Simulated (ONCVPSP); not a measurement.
# Building the ONCV potential for Yb (Z = 70) (LDA (Perdew-Wang 92), scalar-relativistic).

ONCVPSP 4.0.1 was run on this input:

```
# ATOM AND REFERENCE CONFIGURATION
# atsym  z   nc   nv     iexc    psfile
  Yb 70.00    9    5  -001012      upf
#
#   n    l    f
    1    0    2.00
    2    0    2.00
    2    1    6.00
    3    0    2.00
    3    1    6.00
    3    2   10.00
    4    0    2.00
    4    1    6.00
    4    2   10.00
    4    3   14.00
    5    0    2.00
    5    1    6.00
    6    0    1.00
    6    1    1.00
#
# PSEUDOPOTENTIAL AND OPTIMIZATION
# lmax
    3
#
#   l,   rc,      ep,       ncon, nbas, qcut
    0    2.35    0.00    3    7    5.30
    1    2.25    0.00    3    7    4.80
    2    2.00    0.37    5    8    5.50
    3    0.85    0.00    4    9   24.10
#
# LOCAL POTENTIAL
# lloc, lpopt,  rc(5),   dvloc0
    4    5    0.65    0.00
#
# VANDERBILT-KLEINMAN-BYLANDER PROJECTORs
# l, nproj, debl
    0    2    0.60
    1    2    1.00
    2    2    0.50
    3    2    3.10
#
# MODEL CORE CHARGE
# icmod, fcfact, rcfact
    3    3.25    1.30
#
# LOG DERIVATIVE ANALYSIS
# epsh1, epsh2, depsh
   -4.00    5.00    0.02
#
# OUTPUT GRID
# rlmax, drl
    6.00    0.01
#
# TEST CONFIGURATIONS
# ncnf
    4
# nvcnf
#   n    l    f
    5
    4    3   14.00
    5    0    2.00
    5    1    6.00
    6    0    2.00
    6    1    0.00
#
    5
    4    3   14.00
    5    0    2.00
    5    1    6.00
    6    0    1.00
    6    1    0.00
#
    5
    4    3   14.00
    5    0    2.00
    5    1    6.00
    6    0    0.00
    6    1    0.00
#
    5
    4    3   13.00
    5    0    2.00
    5    1    6.00
    6    0    0.00
    6    1    0.00
#
```

Command:

```bash
oncvpsp.x < Yb.dat > Yb.out
```

Resulting log (shortened: citation, most of the input echo, consistency checks and plot data are left out):

```
[... start of the log left out ...]

   3   2       -0.071651       -0.050060     85.61

   4   3       -0.178060       -0.157482    679.97

 Testing for highly-localized positive-energy ghosts
       l    <radius>/rc     E Basis Diag.   E Cutoff

       2        0.290963        3.082663     85.61  WARNING - GHOST(+)

Test configuration 0

   n   l     f        eae           eps        diff
   1   0  2.0000-2248.82162616
   2   0  2.0000 -381.09615485
   2   1  6.0000 -336.00465723
   3   0  2.0000  -85.92275803
   3   1  6.0000  -72.33244961
   3   2 10.0000  -55.75887199
   4   0  2.0000  -16.92806419
   4   1  6.0000  -12.46517246
   4   2 10.0000   -6.59190400
   4   3 14.0000   -0.17812704   -0.17806008    6.70D-05
   5   0  2.0000   -2.08590261   -2.08590065    1.96D-06
   5   1  6.0000   -1.07410432   -1.07411004   -5.72D-06
   6   0  1.0000   -0.18441435   -0.18441119    3.16D-06
   6   1  1.0000   -0.06826717   -0.06826553    1.65D-06

    Total energies and differences
      AE_ref= -1.40510641D+04  AE_tst= -1.40510641D+04  dif=  0.00D+00
      PS_ref= -2.47923413D+02  PS_tst= -2.47923413D+02  dif=  1.58D-11
      PSP excitation error= -1.58D-11

Test configuration 1

sratom123: lschfb convergence ERROR n,l,iter=   4   3   2
```

The run stopped because the all-electron bound-state solver failed for one shell.

The run took about 3 s on one core of a shared server CPU.
